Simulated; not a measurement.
Species: C8H8Sn, SMILES `[CH]1=Cc2cccc[c]2[SnH2]1` (charge 0, multiplicity 1).

Problem. Give a relaxed geometry from PBE0-D3(BJ)/def2-SVP.

Solution. the end point of this relaxation (outside a Z-matrix the atoms follow the SMILES, hydrogens last).
Bonded distances (Å): C1–C2 1.346, C1–Sn9 2.137, C1–H10 1.092, C2–C3 1.478, C2–H11 1.098, C3–C4 1.399, C3–C8 1.414, C4–C5 1.395, C4–H12 1.094, C5–C6 1.393, C5–H13 1.093, C6–C7 1.400, C6–H14 1.093, C7–C8 1.390, C7–H15 1.094, C8–Sn9 2.146, Sn9–H16 1.712, Sn9–H17 1.712. Angles (°): C2–C1–Sn9 108.4, C2–C1–H10 121.5, Sn9–C1–H10 130.1, C1–C2–C3 121.7, C1–C2–H11 121.5, C3–C2–H11 116.8, C2–C3–C4 122.0, C2–C3–C8 118.6, C4–C3–C8 119.4, C3–C4–C5 120.3, C3–C4–H12 119.6, C5–C4–H12 120.1, C4–C5–C6 120.2, C4–C5–H13 119.8, C6–C5–H13 120.0, C5–C6–C7 120.0, C5–C6–H14 120.1, C7–C6–H14 119.9, C6–C7–C8 120.3, C6–C7–H15 119.1, C8–C7–H15 120.6, C3–C8–C7 119.9, C3–C8–Sn9 107.4, C7–C8–Sn9 132.8, C1–Sn9–C8 83.9, C1–Sn9–H16 115.6, C1–Sn9–H17 115.6, C8–Sn9–H16 115.1, C8–Sn9–H17 115.1, H16–Sn9–H17 109.6.
